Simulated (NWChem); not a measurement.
|  | SMILES | formula | geometry optimised at |
|---|---|---|---|
| A | [C@@H]1(F)N=C[SiH2]1 | C2H4FNSi | B3LYP/6-31G* (spherical d) |
| B | NBO | BNH4O | PBE0/def2-SVP |
| C | C[Si@@H](F)[SiH3] | CH7FSi2 | PBE0/def2-SVP |
| D | O1C=COC=C1 | C4H4O2 | PBE-D3(BJ)/def2-SVP |

Task: Rank by vertical ionisation energy (ΔSCF), lowest first, as NWChem gives it at PBE/6-31G*. Flexible species stand in one conformer each, which need not be the lowest.

Result: D (7.27 eV), A (8.98 eV), C (9.73 eV), B (10.00 eV)
